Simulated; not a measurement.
Isoelectronic series with 81 electrons, all held in the configuration [Hg] 6p1, which need not be the ground one along the series. Method: scalar-relativistic Kohn-Sham, PBE, spin-unpolarised, spherical densities, finite nucleus; Fermi nuclear charge, rms radius of each element as measured or else 0.836 A^(1/3) + 0.57 fm; computed with a radial shooting solver on a logarithmic mesh with Libxc functionals. Total energies (hartree) and orbital eigenvalues (hartree):

[
 {"ion": "Np12+", "E (hartree)": "-28712.7620", "6p": "-6.51148", "6s": "-7.82390", "5d": "-10.53567"},
 {"ion": "Cm15+", "E (hartree)": "-31137.1100", "6p": "-8.96256", "6s": "-10.61345", "5d": "-14.15167"},
 {"ion": "Es18+", "E (hartree)": "-33694.7660", "6p": "-11.71792", "6s": "-13.75488", "5d": "-18.17286"},
 {"ion": "No21+", "E (hartree)": "-36392.1045", "6p": "-14.77345", "6s": "-17.25308", "5d": "-22.59218"},
 {"ion": "Db24+", "E (hartree)": "-39236.7064", "6p": "-18.12720", "6s": "-21.11649", "5d": "-27.40510"},
 {"ion": "Hs27+", "E (hartree)": "-42238.6019", "6p": "-21.77863", "6s": "-25.35745", "5d": "-32.60856"},
 {"ion": "Rg30+", "E (hartree)": "-45405.5438", "6p": "-25.72841", "6s": "-29.98921", "5d": "-38.20093"},
 {"ion": "Fl33+", "E (hartree)": "-48751.6992", "6p": "-29.97783", "6s": "-35.03109", "5d": "-44.18096"},
 {"ion": "Ts36+", "E (hartree)": "-52291.5846", "6p": "-34.52889", "6s": "-40.50518", "5d": "-50.54811"}
]

Timing: 9 timed runs behind this took 0.15 to 0.16 s of wall time each (median 0.15 s), on one thread (processor not recorded).
